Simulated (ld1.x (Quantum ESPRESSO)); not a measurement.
Pseudopotential generation for tungsten (W): ultrasoft, PW91, scalar-relativistic.

The input file (ld1.x (Quantum ESPRESSO) 7.5):

```
&input
   title='W', zed=74., rel=1, dft='PW91', iswitch=3,
   config='[Xe] 4f14 5d5 6s1 6p0',
   nld=4, rlderiv=4.10, eminld=-4.0, emaxld=5.0, deld=0.02
 /
 &inputp
   pseudotype=3, tm=.true., lloc=-1, rcloc=3.75,
   nlcc=.false.,
   which_augfun='PSQ', rmatch_augfun_nc=.true.,
   file_pseudopw='W.UPF', file_wfcaegen='ae.wfc', file_wfcncgen='nc.wfc', file_beta='beta', file_chi='chi', file_wfcusgen='us.wfc'
 /
8
6S  1  0   1.00   0.00  2.20  2.95  0.0
6S  1  0   0.00   0.15  2.20  2.95  0.0
6P  2  1   0.00   0.00  3.05  3.80  0.0
6P  2  1   0.00   0.25  3.05  3.80  0.0
5D  3  2   5.00   0.00  1.60  2.00  0.0
5D  3  2   0.00   0.10  1.60  2.00  0.0
4F  4  3  14.00   0.00  0.70  0.80  0.0
4F  4  3   0.00  -1.80  0.70  0.80  0.0
 &test
   configts(1)='4f14 5d5 6s1 6p0'
 /
```

Command:

```bash
ld1.x < W.in > W.out
```

Output (shortened: banner, matrices, multipoles, cross overlaps and the repeated all-electron block are left out):

```
[... start of the log left out ...]
     s(4P/4P) =  1.000000  <r> =   0.4780  <r2> =    0.2599  r(max) =   0.4419
     s(3D/3D) =  1.000000  <r> =   0.1824  <r2> =    0.0390  r(max) =   0.1490
     s(5S/5S) =  1.000000  <r> =   1.0685  <r2> =    1.2838  r(max) =   0.9593
     s(5P/5P) =  1.000000  <r> =   1.2547  <r2> =    1.7886  r(max) =   1.0870
     s(4D/4D) =  1.000000  <r> =   0.5113  <r2> =    0.3030  r(max) =   0.4531
     s(4F/4F) =  1.000000  <r> =   0.6082  <r2> =    0.4656  r(max) =   0.4310
     s(5D/5D) =  1.000000  <r> =   2.1891  <r2> =    5.9965  r(max) =   1.5234
     s(6S/6S) =  1.000000  <r> =   3.2698  <r2> =   12.2820  r(max) =   2.7073
     s(6P/6P) =  1.000000  <r> =   5.1919  <r2> =   31.7511  r(max) =   3.9390

     ------------------------ End of All-electron run ------------------------

     --------------------- Generating US pseudopotential ---------------------

      Generating local potential from pseudized AE potential:
      Matching radius rcloc =   3.7500

      Local pseudo, rcloc= 3.747 Estimated cut-off energy=     1.77 Ry
      Wfc-us  6S rcutus= 2.918  Estimated cut-off energy=     5.36 Ry
      Wfc-us  6S rcutus= 2.918  Estimated cut-off energy=     6.34 Ry
      Wfc-us  6P rcutus= 3.842  Estimated cut-off energy=     5.05 Ry
      Wfc-us  6P rcutus= 3.842  Estimated cut-off energy=     5.71 Ry
      Wfc-us  5D rcutus= 2.006  Estimated cut-off energy=    28.27 Ry
      Wfc-us  5D rcutus= 2.006  Estimated cut-off energy=    29.34 Ry
      Wfc-us  4F rcutus= 0.795  Estimated cut-off energy=   250.05 Ry
      Wfc-us  4F rcutus= 0.795  Estimated cut-off energy=   253.21 Ry

     Q pseudized with Bessel functions
     Expected ecutrho=    1258.5546 due to l1=  3   l2=  3

 %%%%%%%%%%%%%%%%%%%%%%%%%%%%%%%%%%%%%%%%%%%%%%%%%%%%%%%%%%%%%%%%%%%%%%%%%%%%%%
     Error in routine chargeps (1):
     negative rho
 %%%%%%%%%%%%%%%%%%%%%%%%%%%%%%%%%%%%%%%%%%%%%%%%%%%%%%%%%%%%%%%%%%%%%%%%%%%%%%

     stopping ...
```

The run stopped because the spherical valence density built from the smooth waves and the augmentation charge turned negative at some radius.

The run took about 0.17 s on one core of a shared server CPU.
